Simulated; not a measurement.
Values are calculated unless marked as measured or tabulated.
Tc4+, 39 electrons, occupied as [Kr] 4d3. Code: a radial shooting solver on a logarithmic mesh with Libxc functionals. Model: Dirac Kohn-Sham, LDA (Slater exchange, Perdew-Wang correlation), spin-unpolarised, spherical densities, finite nucleus; open shells fill j = l - 1/2 first; Fermi nuclear charge, rms radius 4.4112 fm.

Unscreened Slater integrals over Kohn-Sham orbitals (cm^-1). Large and small components are both included. Empty in this configuration: 4d5/2.

integral,value
"F0(4d3/2,4d3/2)",137980
"F2(4d3/2,4d3/2)",70286
"F0(4d3/2,4p3/2)",151970
"F2(4d3/2,4p3/2)",76209
"G1(4d3/2,4p3/2)",95999
"G3(4d3/2,4p3/2)",58987
"F0(4d3/2,4p1/2)",153320
"G1(4d3/2,4p1/2)",95362
"F0(4d3/2,4s1/2)",157320
"G2(4d3/2,4s1/2)",70285
"F0(4d3/2,4d5/2)",137480
"F2(4d3/2,4d5/2)",70045
"G2(4d3/2,4d5/2)",70018
"G4(4d3/2,4d5/2)",46223
"F0(4p3/2,4p3/2)",171610
"F2(4p3/2,4p3/2)",90356
"F0(4p3/2,4p1/2)",173620
"G2(4p3/2,4p1/2)",91213
"F0(4p3/2,4s1/2)",179620
"G1(4p3/2,4s1/2)",121630
"F0(4p3/2,4d5/2)",151290
"F2(4p3/2,4d5/2)",75699
"G1(4p3/2,4d5/2)",95172
"G3(4p3/2,4d5/2)",58467
"F0(4p1/2,4p1/2)",175740
"F0(4p1/2,4s1/2)",182010
"G1(4p1/2,4s1/2)",124160
"F0(4p1/2,4d5/2)",152610
"G3(4p1/2,4d5/2)",57943
"F0(4s1/2,4s1/2)",189090
"F0(4s1/2,4d5/2)",156550
"G2(4s1/2,4d5/2)",69430
"F0(4d5/2,4d5/2)",136990
"F2(4d5/2,4d5/2)",69813
"F4(4d5/2,4d5/2)",46089

The run behind this took 0.14 s of wall time on one thread (processor not recorded).
